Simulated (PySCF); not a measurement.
Species: C₄H₅F₃.
Atom-mapped SMILES: `[F:1]/[CH:2]=[CH:3]/[CH2:4][CH:5]([F:6])[F:7]` (hydrogens: H8 on C2; H9 on C3; H10, H11 on C4; H12 on C5)

The same species was optimised twice, with GFN2-xTB and with PBE0-D3(BJ)/def2-SVP (PySCF), and the same property calculations (PySCF, gas phase) were run on both structures.

```
     coordinate  GFN2-xTB  PBE0-D3(BJ)/def2-SVP  change
      C4–C5 (Å)     1.527                 1.513  -0.014
      F1–C2 (Å)     1.339                 1.328  -0.011
      C2=C3 (Å)     1.318                 1.328  +0.010
      C5–F7 (Å)     1.354                 1.350  -0.004
      C3–C4 (Å)     1.496                 1.493  -0.003
      C5–F6 (Å)     1.354                 1.354   0.000
   C3–C4–C5 (°)     110.8                 112.9    +2.1
   F6–C5–F7 (°)     106.4                 107.7    +1.3
   C4–C5–F6 (°)     111.1                 110.1    -1.0
   F1–C2–C3 (°)     121.7                 122.7    +1.0
   C2–C3–C4 (°)     123.1                 122.7    -0.4
   C4–C5–F7 (°)     110.8                 110.5    -0.3
C2–C3–C4–C5 (°)      -115                  -120      -5
C3–C4–C5–F6 (°)       -58                   -60      -2
```

Rotational constants: A = 5356, B = 1254, C = 1216 MHz (GFN2-xTB) against A = 5550, B = 1220, C = 1178 MHz (PBE0-D3(BJ)/def2-SVP). Point groups within 0.08 Å: C1 and C1.

On the GFN2-xTB structure: lowest triplet, Tamm–Dancoff (eV) 4.40 [PBE0/def2-SVPD]; isotropic polarisability (au) 52.0 [PBE0/def2-SVPD]; HOMO (eV) -7.68 [PBE0/def2-SVPD]; LUMO (eV) 0.01 [PBE0/def2-SVPD]; dipole (D) 3.03 [PBE0/def2-SVPD]; HOMO (eV) -7.58 [PBE0/pcSseg-1]; LUMO (eV) 0.22 [PBE0/pcSseg-1]; dipole (D) 3.01 [PBE0/pcSseg-1]; GIAO shielding of F1 (ppm) 285.6 [PBE0/pcSseg-1]; GIAO shielding of C2 (ppm) 24.7 [PBE0/pcSseg-1]; GIAO shielding of C3 (ppm) 78.0 [PBE0/pcSseg-1]; GIAO shielding of C4 (ppm) 150.3 [PBE0/pcSseg-1]; GIAO shielding of C5 (ppm) 66.6 [PBE0/pcSseg-1]; GIAO shielding of F6/F7 (mean) (ppm) 309.6 [PBE0/pcSseg-1].

Task: What do these properties become on the PBE0-D3(BJ)/def2-SVP structure?

Result: 
| property | level | on GFN2-xTB | on PBE0-D3(BJ)/def2-SVP | change |
| --- | --- | --- | --- | --- |
| lowest triplet, Tamm–Dancoff (eV) | PBE0/def2-SVPD | 4.40 | 4.32 | -0.08 |
| isotropic polarisability (au) | PBE0/def2-SVPD | 52.0 | 52.4 | +0.4 |
| HOMO (eV) | PBE0/def2-SVPD | -7.68 | -7.63 | +0.05 |
| LUMO (eV) | PBE0/def2-SVPD | 0.01 | -0.02 | -0.03 |
| dipole (D) | PBE0/def2-SVPD | 3.03 | 2.91 | -0.12 |
| energy, GFN2-xTB geometry as zero (kcal/mol) | PBE0/def2-SVPD | 0.0 | -0.5 | -0.5 |
| HOMO (eV) | PBE0/pcSseg-1 | -7.58 | -7.53 | +0.05 |
| LUMO (eV) | PBE0/pcSseg-1 | 0.22 | 0.19 | -0.03 |
| dipole (D) | PBE0/pcSseg-1 | 3.01 | 2.90 | -0.11 |
| energy, GFN2-xTB geometry as zero (kcal/mol) | PBE0/pcSseg-1 | 0.0 | -0.3 | -0.3 |
| GIAO shielding of F1 (ppm) | PBE0/pcSseg-1 | 285.6 | 285.9 | +0.3 |
| GIAO shielding of C2 (ppm) | PBE0/pcSseg-1 | 24.7 | 23.2 | -1.5 |
| GIAO shielding of C3 (ppm) | PBE0/pcSseg-1 | 78.0 | 76.8 | -1.2 |
| GIAO shielding of C4 (ppm) | PBE0/pcSseg-1 | 150.3 | 149.7 | -0.6 |
| GIAO shielding of C5 (ppm) | PBE0/pcSseg-1 | 66.6 | 67.4 | +0.8 |
| GIAO shielding of F6/F7 (mean) (ppm) | PBE0/pcSseg-1 | 309.6 | 310.0 | +0.4 |

The heavy atoms differ by 0.054 Å rms after alignment. Among bonds between heavy atoms C4–C5 changes most (-0.014 Å). Changes are differences of the printed values. Neither structure is proved a minimum here.

Shape of the structure used: `[F:1]/[CH:2]=[CH:3]/[CH2:4][CH:5]([F:6])[F:7]`: C2–C3–C4–C5 -120°, C3–C4–C5–F6 -60°.

Wall-clock times with 12 atoms in the input: PBE0/pcSseg-1 NMR shielding (2 runs), 10 to 22 s each; PBE0-D3(BJ)/def2-SVP geometry optimisation, 41 s; TDDFT PBE0/def2-SVPD (2 runs), 38 to 46 s each. They ran on one thread of Arm Neoverse N1 or Arm Neoverse V1. Each time covers all that its run computed. The hosts were shared with other jobs.
